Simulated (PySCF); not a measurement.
# Two-component Hartree-Fock for Pa⁶⁹⁺ (protactinium, charge +69)

Start: [Ar] 3d4; 3d3/2 filled at m_j = -3/2, -1/2, +1/2, +3/2. Calculated with PySCF 2.14 in an even-tempered Gaussian basis (15 s from 25 bohr⁻², ratio 2.8; 13 p from 32 bohr⁻², ratio 2.8; 8 d from 32 bohr⁻², ratio 2.8; 3 f from 100 bohr⁻², ratio 3): generalised Hartree-Fock with the X2C-1e Hamiltonian and a Gaussian nucleus; one run each with spin-orbit coupling (SO) switched off, then screened by Boettger's factors.

```
spinor shell  electrons  ε, spin-free (eV)  ε, screened SO (eV)  weight of nominal j (screened SO)  rms radius, screened SO (bohr)
       1s1/2          2          -118651.9            -118565.8                              1.000                          0.0155
       2s1/2          2           -26468.3             -26434.5                              1.000                          0.0625
       2p1/2          2           -22996.9             -25700.5                              1.000                          0.0524
       3s1/2          2           -10072.0             -10061.0                              1.000                           0.155
       3p1/2          2            -9064.5              -9778.1                              1.000                           0.146
       3p3/2          4            -9064.5              -8793.7                              1.000                           0.163
       3d3/2          4            -8324.3              -8421.8                              1.000                           0.139
```

(1) Where does 2p3/2 lie, and what is the 2p spin-orbit splitting (screened SO)?

```csv
quantity,spin-free,screened SO
E (hartree),-21994.97402,-22085.89409
M_J,0,0
⟨J²⟩,4.000,0.000
⟨L²⟩,6.000,2.552
⟨S²⟩,6.000,2.552
```

Breit and QED terms are absent; they matter most for the inner s and p1/2 levels.

Densities and radii are taken from the X2C orbitals without a picture-change correction, which distorts them close to the nucleus.

Without spin-orbit coupling the j labels of p, d and f shells carry no meaning; the spin-free column gives the mean over the occupied spinors of each nl shell, and its ⟨J²⟩ belongs to a mixture of degenerate components.

Results:

(1) At -22004.8 eV, 3695.7 eV above 2p1/2.

Of two timed runs behind this, the shorter needed 5.5 s of wall time and the longer 12 s, on one thread of Arm Neoverse V1. The hosts were shared with other jobs. Work shared with other runs, such as the integrals, isn't counted.
